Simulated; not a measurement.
# Calibrating r2SCAN-D4/def2-TZVPP on molecular compounds of S

The atomisation energy (no zero-point term) in kJ/mol of 8 molecular compounds of S: x at r2SCAN-D4/def2-TZVPP, y at CCSD(T)/CBS estimate. Shapes, held fixed at every level: PBE0-D4/def2-TZVP. Flexible molecules stand in one conformer, not always the lowest. Programs: an electronic-structure code.

| molecule | x (kJ/mol) | y (kJ/mol) |
| --- | --- | --- |
| Si(OH)3(SH) | 3509 | 3527 |
| Si2SF6 (SMILES F[Si](F)(F)S[Si](F)(F)F) | 4189 | ? |
| C3H8SSi (SMILES C=CCS[SiH3]) | 4790 | 4778 |
| C4H8S (ethyl vinyl sulfide) | 5091 | 5067 |
| C3H10SSi (SMILES CCS[SiH2]C) | 5447 | 5437 |
| C2H8O3SSi (SMILES CCS[Si](O)(O)O) | 5975 | 5984 |
| C5H12S (ethyl isopropyl sulfide) | 6934 | 6919 |
| C5H12S (tert-butyl methyl sulfide) | 6943 | 6929 |

Q: Fit y = c + s·x to the known rows and predict y for Si2SF6.

A: 
1. Means of the 7 rows: x = 5527.00, y = 5520.1.
2. Σ(Δx)² = 8997398, Σ(Δx·Δy) = 8944285, so the slope is 8944285/8997398 = 0.9941.
3. Intercept: 5520.1 − (0.9941) × 5527.00 = 25.7. The largest residual of the fit is 20.
4. Si2SF6: 25.7 + 0.9941 × 4189 = 4190 kJ/mol.

CCSD(T)/CBS estimate gives 4201 kJ/mol, so the prediction is off by -11 kJ/mol, within the largest residual. Uncorrected, r2SCAN-D4/def2-TZVPP misses Si2SF6 by -12 kJ/mol, and the other rows by 15 on average. The line doesn't help this one. Left out in turn, the other rows are missed by 14 kJ/mol on average, hardly better than no correction. The CBS estimate extrapolates MP2 from def2-TZVPP and def2-QZVPP and adds CCSD(T) − MP2 in the triple-zeta set, cores frozen.

Time and hardware: 24 timed runs behind this (inputs of 9 to 18 atoms) took 3.3 s to 3.3 min of wall time each (median 12 s), on 2 to 4 threads of AMD EPYC 7R13 or Arm Neoverse V2 (where recorded), plus one NVIDIA H100 GPU for 15 of the runs. Some hosts and some GPUs were shared with other jobs. The program was a development build.
